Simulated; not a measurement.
Values are calculated unless marked as measured or tabulated.
Valence configurations of neutral livermorium (all share [Rn]). Level of theory: scalar-relativistic Kohn-Sham, PBE, spin-unpolarised, spherical densities, finite nucleus; Fermi nuclear charge, rms radius 6.12 fm (estimated from 0.836 A^(1/3) + 0.57 fm) (a radial shooting solver on a logarithmic mesh with Libxc functionals). Order these by energy: 5f14 6d10 7s1.5 7p4.5; 5f14 6d9 7s2 7p5; 5f14 6d9 7s1 7p6; 5f13.5 6d10 7s2 7p4.5; 5f12 6d10 7s2 7p6; 5f14 6d8 7s2 7p6; 5f13 6d10 7s2 7p5; 5f14 6d10 7s2 7p4; 5f14 6d10 7s1 7p5; 5f13 6d10 7s1 7p6.

Answer. From the lowest, in eV above it: 5f14 6d10 7s2 7p4 0.000; 5f14 6d10 7s1.5 7p4.5 8.219; 5f14 6d10 7s1 7p5 16.600; 5f14 6d9 7s2 7p5 22.421; 5f14 6d9 7s1 7p6 40.176; 5f14 6d8 7s2 7p6 47.251; 5f13.5 6d10 7s2 7p4.5 61.762; 5f13 6d10 7s2 7p5 126.34; 5f13 6d10 7s1 7p6 144.45; 5f12 6d10 7s2 7p6 264.04. A standard periodic table (an extrapolation for this element) lists [Rn] 5f14 6d10 7s2 7p4 as the ground configuration; this level of theory agrees among the configurations tried. The energies are those of spherical spin-averaged densities, not of single terms.

Time and hardware: 10 timed runs behind this took 0.21 to 0.3 s of wall time each (median 0.24 s), on one thread (processor not recorded).
